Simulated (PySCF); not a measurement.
# Polarisability and C₆ of Rn (radon, neutral)

[Xe] 4f14 5d10 6s2 6p5 7s1, high-spin 3P determinant (an excited configuration). Computed with PySCF 2.14 in aug-cc-pwCVTZ-DK3 (11s10p8d5f1g, 125 functions), with the spin-free X2C one-electron Hamiltonian (Gaussian nucleus). Coupled (time-dependent) response in atomic units; α is the mean over directions.

```tsv
method	mean α (bohr³)	α xx, yy, zz	C₆ (like pair)	S(−4)
PBE0	258.1	319.5, 227.5, 227.5	3528	68590
```

S(−4) is the Cauchy moment in α(ω) = α(0) + S(−4) ω² + …

Spin-orbit coupling is absent.

α(iu) at PBE0:

| u (hartree) | α(iu) (bohr³) |
| --- | --- |
| 0 | 258.1 |
| 0.0500 | 159.2 |
| 0.100 | 82.56 |
| 0.200 | 38.61 |
| 0.300 | 26.00 |
| 0.500 | 15.85 |
| 0.750 | 10.15 |
| 1.00 | 7.152 |
| 1.50 | 4.240 |
| 2.00 | 2.893 |
| 3.00 | 1.655 |
| 5.00 | 0.7696 |

The components differ because the open shell of this determinant is not spherical; for a pure term their mean is the scalar polarisability.

Spin-orbit coupling, absent here, splits the open shell strongly. The outer electron is Rydberg-like, and this basis confines it to a smaller radius and binds it less than a complete one would.
